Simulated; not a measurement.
The numbers below are computed, except where a source is named.
All-electron atom: Sg5+ in [Rn] 5f14 6d1. Level of theory: Dirac Kohn-Sham, PBE, spin-unpolarised, spherical densities, finite nucleus; open shells are shared between the two j in proportion to 2j + 1; Fermi nuclear charge, rms radius 5.97 fm (estimated from 0.836 A^(1/3) + 0.57 fm) (a radial shooting solver on a logarithmic mesh with Libxc functionals).

Radial electron density D(r) = 4 pi r^2 rho(r):

r (bohr)  D(r) (e/bohr)
0.001002          52.11
0.001348          71.06
0.001812          94.22
0.002456          121.3
0.003302          148.0
0.004475          170.6
0.006016          181.7
0.008153          177.9
0.01096           163.8
0.01474           154.9
0.01997           169.2
0.02685           200.1
0.03639           210.8
0.04893           185.3
0.06632           178.4
0.08916           210.2
0.1199            190.8
0.1625            143.9
0.2184            161.9
0.296             129.0
0.398             68.54
0.5394            63.00
0.7252            49.22
0.975             28.22
1.321             13.73
1.777             4.569
2.408            0.8226
3.237           0.08536
4.387          0.003548

D(r) has 5 maxima, at r = 0.00652, 0.0339, 0.0966, 0.231, 0.531 bohr, and minima at 0.0146, 0.0593, 0.168, 0.467 bohr, inside which lie 2.17, 10.64, 30.34, 63.81 electrons.

Time and hardware: the run behind this needed 0.29 s on one thread (processor not recorded).
